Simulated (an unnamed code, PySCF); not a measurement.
Gas-phase reaction (SMILES): C[Si](C)(C)C(F)(F)F [trimethyl(trifluoromethyl)silane] + Cl (HCl) → C[Si](C)(C)Cl [chloro(trimethyl)silane] + FC(F)F [fluoroform]; hydrogen chloride cleaves one Si-C bond, a model of a ligand-exchange step.

Each molecule is optimised on its own at B3LYP-D3(BJ)/def2-TZVP (unnamed code), one conformer each, not searched for the lowest. Cores are frozen in the correlated levels unless marked. Spin-orbit coupling is left out. Non-relativistic. Basis-set limits of correlation are two-point, X^-3; Hartree-Fock from the larger set. The bracket is a focal-point correction in the basis named. Thermal terms are rigid-rotor harmonic-oscillator values from B3LYP-D3(BJ) frequencies (unnamed code or PySCF) at 298.15 K and 1 atm. 1 Eh = 627.5095 kcal/mol.

```json
[
 {"species": "C[Si](C)(C)C(F)(F)F", "E, RI-MP2/CBS(aug-cc-pV(T+d)Z,aug-cc-pV(Q+d)Z)+[CCSD(T)-MP2]/aug-cc-pV(T+d)Z (unnamed code) (Eh)": "-746.12913", "E, B3LYP-D3(BJ)/def2-TZVPD (unnamed code + dftd3) (Eh)": "-747.17352", "H - E (Eh)": "0.13692"},
 {"species": "Cl (HCl)", "E, RI-MP2/CBS(aug-cc-pV(T+d)Z,aug-cc-pV(Q+d)Z)+[CCSD(T)-MP2]/aug-cc-pV(T+d)Z (unnamed code) (Eh)": "-460.37874", "E, B3LYP-D3(BJ)/def2-TZVPD (unnamed code + dftd3) (Eh)": "-460.83744", "H - E (Eh)": "0.01000"},
 {"species": "C[Si](C)(C)Cl", "E, RI-MP2/CBS(aug-cc-pV(T+d)Z,aug-cc-pV(Q+d)Z)+[CCSD(T)-MP2]/aug-cc-pV(T+d)Z (unnamed code) (Eh)": "-868.53103", "E, B3LYP-D3(BJ)/def2-TZVPD (unnamed code + dftd3) (Eh)": "-869.66065", "H - E (Eh)": "0.12176"},
 {"species": "FC(F)F", "E, RI-MP2/CBS(aug-cc-pV(T+d)Z,aug-cc-pV(Q+d)Z)+[CCSD(T)-MP2]/aug-cc-pV(T+d)Z (unnamed code) (Eh)": "-338.02586", "E, B3LYP-D3(BJ)/def2-TZVPD (unnamed code + dftd3) (Eh)": "-338.39855", "H - E (Eh)": "0.02949"}
]
```

Q: Work out ΔE and ΔH at 298.15 K at the first level, then ΔH at the second.

A: 
1. ΔE = [(-868.53103) + (-338.02586)] - [(-746.12913) + (-460.37874)] = -0.04902 Eh = -30.8 kcal/mol at RI-MP2/CBS(aug-cc-pV(T+d)Z,aug-cc-pV(Q+d)Z)+[CCSD(T)-MP2]/aug-cc-pV(T+d)Z.
2. The terms H - E add up to 0.00433 Eh, so ΔH = (-0.04902 + (0.00433))×627.5095 = -28.0 kcal/mol.
3. At B3LYP-D3(BJ)/def2-TZVPD the same steps give ΔE = -30.3 and ΔH = -27.6 kcal/mol, a shift of +0.4 from the first level.
4. These values are not checked against measurement here, since the tables used lack a sound gas-phase enthalpy of formation for at least one species.
